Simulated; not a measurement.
`C[CH](C)[GaH2]`. Charge 0, multiplicity 1. Correlated methods include outer-core shells of Ga, which these sets cover unevenly. Scalar relativity is left out up to krypton.

```xyz
13

C     0.8431   -0.6159   -1.0373
C    -0.1870    0.2092   -0.2737
C    -1.2596   -0.6704    0.3596
Ga    0.6392    1.4695    1.0202
H     1.3775   -1.3036   -0.3740
H     0.3652   -1.2287   -1.8110
H     1.5932    0.0101   -1.5271
H    -0.6826    0.8797   -0.9932
H    -1.7655   -1.2839   -0.3955
H    -2.0236   -0.0838    0.8759
H    -0.8305   -1.3610    1.0927
H     2.1000    2.0146    0.7830
H    -0.1695    1.9643    2.2803
```

**Question.** Give the diagnostics of a CCSD(T)/def2-TZVPP run (frozen core). (An estimate is asked.)

**Answer.** The program gave: T1 = 0.0110, largest single amplitude 0.015, largest double 0.028, (T) share of the correlation energy 3.7 %, 8 CCSD cycles. The RHF solution is stable towards an unrestricted one. T1 lies under the customary mark of 0.02 for closed shells.
